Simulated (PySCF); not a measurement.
Method: PBE0-D3(BJ)/def2-TZVP // PBE0-D3(BJ)/def2-SVP (PySCF 2.14.0). All species are isolated molecules in the gas phase. One relaxed conformer stands for a flexible species; it need not be the lowest. Delta-SCF ions had no search for a lower state. Excitations are Tamm–Dancoff values on a coarser integration grid. The basis has no diffuse functions, so Rydberg states are missing or too high.

Reference species: [Ga(H)3(H2O)] (neutral, multiplicity 1).

The S1 oscillator strength is 0.002, the S1 excitation (TDA) is 5.79 eV and the vertical ionisation energy (Delta-SCF) is 10.12 eV. The T1 excitation (TDA) is 5.47 eV.

After one change: the S1 oscillator strength stays essentially unchanged; the S1 excitation (TDA) goes up by 0.52 eV; the vertical ionisation energy (Delta-SCF) falls by 0.51 eV; the T1 excitation (TDA) goes up by 0.25 eV.

Name the change that produced these shifts. The new species is one of these.
A. [Ga(H)3(S(CH3)2)]
B. [Ga(H)3(pyridine)]
C. [Ga(H)3(H2S)]
D. [Ga(H)3(N(CH3)3)]

A, [Ga(H)3(S(CH3)2)]
